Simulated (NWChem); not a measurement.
```
                 SMILES    formula       geometry optimised at
-  --------------------  ---------  --------------------------
A                 C=CBr     C2H3Br  B3LYP/6-31G* (spherical d)
B  [Cl][Al]([NH2])[NH2]   AlN2H4Cl               PBE0/def2-SVP
C     C=C1[SiH2]C(O1)=O   C3H4O2Si               PBE0/def2-SVP
D  [SiH2](O)[SiH](Cl)Cl  Si2H4OCl2               PBE0/def2-SVP
```

Q: Rank by dipole moment, lowest first, as NWChem gives it at LDA (Slater exchange, PW92)/def2-SVP. Flexible species stand in one conformer each, which need not be the lowest.

A: D (0.54 D), A (1.30 D), B (2.69 D), C (3.38 D)
